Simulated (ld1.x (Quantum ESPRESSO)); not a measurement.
**Logarithmic derivatives: Mg (Z = 12), RRKJ**

* Element: Mg
* Generator: ld1.x (Quantum ESPRESSO) 7.5
* Type: norm-conserving RRKJ (Kleinman–Bylander form)
* Functional: PBE
* Relativity: non-relativistic
* Frozen core: [He]
* Valence charge: 10
* Reference configuration: 2s2 2p6 3s2 3p0
* Partial waves: 2s (bound): rc 0.60 bohr; 2p (bound): rc 0.75 bohr
* Local potential: all-electron potential smoothed inside 0.60 bohr (lloc = -1)
* Core correction: none
* rho0: 0.02

Occupied shells without a wave of their own: 3s. They enter only through the test configuration that unscreens the potential.

The phase is arctan(r·u′/u) with u = r·R(r), unwrapped; energies in Ry, scanned from -8 to 5 Ry. A pole is an energy at which the radial function vanishes at the test radius. The pseudo phase is shifted by a multiple of π to meet the all-electron one at the reference energy, and phase errors are pseudo minus all-electron; the curves can meet again beyond the range given. Levels narrower than the energy grid can be missing from the lists of poles.

```json
{"channel": "s", "radius (bohr)": "0.85", "reference energy (Ry)": "-5.85", "poles, all-electron": "1.60", "poles, pseudo": "1.57", "unbroken range about the reference energy with phases within 0.05 rad": "the whole range", "phase error 1 Ry above the reference energy (rad)": "-0.000"}
{"channel": "p", "radius (bohr)": "0.85", "reference energy (Ry)": "-3.43", "poles, all-electron": "1.98", "poles, pseudo": "2.05", "unbroken range about the reference energy with phases within 0.05 rad": "the whole range", "phase error 1 Ry above the reference energy (rad)": "+0.000"}
```

Phases in the s channel:

```tsv
E (Ry)	all-electron	pseudo
-8.00	-0.024	-0.025
-7.52	-0.234	-0.234
-7.04	-0.440	-0.441
-6.56	-0.629	-0.629
-6.08	-0.790	-0.790
-5.60	-0.924	-0.924
-5.12	-1.034	-1.034
-4.64	-1.123	-1.123
-4.16	-1.196	-1.197
-3.68	-1.257	-1.258
-3.20	-1.308	-1.309
-2.72	-1.352	-1.352
-2.24	-1.389	-1.390
-1.76	-1.422	-1.422
-1.28	-1.450	-1.451
-0.80	-1.476	-1.476
-0.32	-1.498	-1.499
0.16	-1.519	-1.520
0.64	-1.538	-1.538
1.12	-1.555	-1.556
1.60	-1.571	-1.572
2.08	-1.585	-1.587
2.56	-1.599	-1.600
3.04	-1.612	-1.614
3.52	-1.625	-1.626
4.00	-1.637	-1.638
4.48	-1.648	-1.649
4.96	-1.659	-1.661
```

Time and hardware: the calculation behind this took 2.6 s of wall time on one thread (processor not recorded).
